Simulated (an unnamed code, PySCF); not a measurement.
C₂H₆FInO, SMILES C[O][In]([CH3])[F]. Atoms are numbered in the order given.

```xyz
11

In     0.0792     0.0540     0.2837
F     -0.2299    -1.0366     1.8828
C      0.9997     1.9785     0.3949
H      2.0086     1.8600     0.8125
H      0.4028     2.6133     1.0635
H      1.0565     2.4311    -0.6032
O     -0.6197    -0.9679    -1.2745
C     -0.5503    -0.5390    -2.5976
H      0.1152    -1.1921    -3.1948
H     -1.5501    -0.5788    -3.0703
H     -0.1790     0.4992    -2.7297
```

Geometry optimised at PBE0-D3(BJ)/def2-SVP. The structure was generated by enumeration; whether it is a known compound was not checked. The def2 effective core potentials stand for the cores of In; spin–orbit coupling is left out. One conformer was computed; it need not be the lowest.

Two levels are set side by side: PBE-D3(BJ)/def2-SVP (unnamed code) and PBE0-D3(BJ)/def2-SVP (unnamed code). Each level has its own optimised geometry; the coordinates shown are those of the second. Frequencies come from the Hessian of PySCF at each geometry. Differences are taken from unrounded values.

| quantity | PBE0-D3(BJ) | PBE-D3(BJ) | PBE-D3(BJ) minus PBE0-D3(BJ) |
|---|---|---|---|
| mean bond length (Å) | 1.410 | 1.424 | 0.014 |
| bond In1–F2 (Å) | 1.960 | 1.982 | 0.022 |
| bond In1–C3 (Å) | 2.136 | 2.160 | 0.023 |
| bond In1–O7 (Å) | 1.990 | 2.021 | 0.031 |
| bond O7–C8 (Å) | 1.393 | 1.409 | 0.016 |
| bond C3–H4 (Å) | 1.098 | 1.106 | 0.007 |
| bond C3–H5 (Å) | 1.098 | 1.106 | 0.007 |
| bond C3–H6 (Å) | 1.097 | 1.105 | 0.007 |
| bond C8–H9 (Å) | 1.107 | 1.117 | 0.010 |
| bond C8–H10 (Å) | 1.107 | 1.115 | 0.009 |
| bond C8–H11 (Å) | 1.110 | 1.119 | 0.009 |
| highest harmonic wavenumber (cm⁻¹) | 3213 | 3131 | -81 |
| mean harmonic wavenumber (cm⁻¹) | 1274 | 1230 | -44 |
| zero-point energy (kcal/mol) | 49.16 | 47.47 | -1.70 |

GGA bonds tend to be longer and softer than those of functionals with exact exchange. Differences between two approximate levels are no errors against the true value.
